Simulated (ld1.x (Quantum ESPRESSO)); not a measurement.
# How hard is this selenium (Se) TM potential?

* Element: selenium
* Generator: ld1.x (Quantum ESPRESSO) 7.5
* Type: norm-conserving Troullier–Martins (Kleinman–Bylander form)
* Functional: PBE
* Relativity: fully relativistic
* Frozen core: [Ar] 3d10
* Valence charge: 6
* Reference configuration: 4s2 4p3 (charge +1)
* Partial waves: 4p (bound): rc 1.90 bohr; 4s (bound): rc 1.30 bohr
* Local potential: the s channel
* Core correction: a·sin(br)/r model core, default radius (core density twice the valence density)

Open shells are filled in proportion to 2j + 1 (rel_dist='average').

The pseudo-atom Hamiltonian at the reference potential is diagonalised in spherical Bessel functions j_l(qr) that vanish at 20 bohr, with q² up to the cutoff. All-electron valence levels (Ry): 4p1/2 -1.1542, 4p3/2 -1.1217, 4s -1.9736.

Question: How do the lowest levels (Ry) of each channel move with the cutoff, and are there ghosts?

Answer:

| cutoff (Ry) | p1/2 #1 | p1/2 #2 | p1/2 #3 | p3/2 #1 | p3/2 #2 | s #1 | d #1 | d #2 | f #1 | f #2 | Σ f·Δε (mRy) |
| --- | --- | --- | --- | --- | --- | --- | --- | --- | --- | --- | --- |
| 8 | -1.1501 | -0.2442 | -0.0837 | -1.0966 | -0.2326 | -1.8351 | -0.2718 | -0.0865 | -0.0502 | 0.0457 | 331.2 |
| 15 | -1.1534 | -0.2468 | -0.0849 | -1.1124 | -0.2359 | -1.9457 | -0.2743 | -0.0871 | -0.0502 | 0.0457 | 75.2 |
| 21 | -1.1539 | -0.2490 | -0.0862 | -1.1197 | -0.2377 | -1.9571 | -0.2751 | -0.0873 | -0.0502 | 0.0457 | 37.3 |
| 35 | -1.1541 | -0.5374 | -0.2229 | -1.1214 | -0.2383 | -1.9646 | -0.2768 | -0.0877 | -0.0502 | 0.0457 | 18.7 |
| 45 | -1.1542 | -0.6436 | -0.2281 | -1.1216 | -0.2383 | -1.9708 | -0.2770 | -0.0877 | -0.0502 | 0.0457 | 5.8 |
| 60 | -1.3009 | -1.1542 | -0.2369 | -1.1217 | -0.2384 | -1.9722 | -0.2771 | -0.0877 | -0.0502 | 0.0457 | 2.8 |
| 80 | -1.7013 | -1.1542 | -0.2383 | -1.1217 | -0.2384 | -1.9728 | -0.2772 | -0.0878 | -0.0502 | 0.0457 | 1.6 |
| 110 | -1.8317 | -1.1542 | -0.2386 | -1.1217 | -0.2384 | -1.9735 | -0.2772 | -0.0878 | -0.0502 | 0.0457 | 0.3 |
| 400 | -1.9210 | -1.1542 | -0.2388 | -1.1217 | -0.2384 | -1.9736 | -0.2772 | -0.0878 | -0.0502 | 0.0457 | 0.0 |

Result: ghost state, extra bound levels that the all-electron valence spectrum of the same l lacks: p1/2 at -26.1 eV (a true bound ghost makes a file unfit for plane-wave use); 10 mRy is reached at 40 Ry and 1 mRy at 90 Ry.

Cost: the calculation behind this needed 1.2 s of wall time on one thread (processor not recorded).
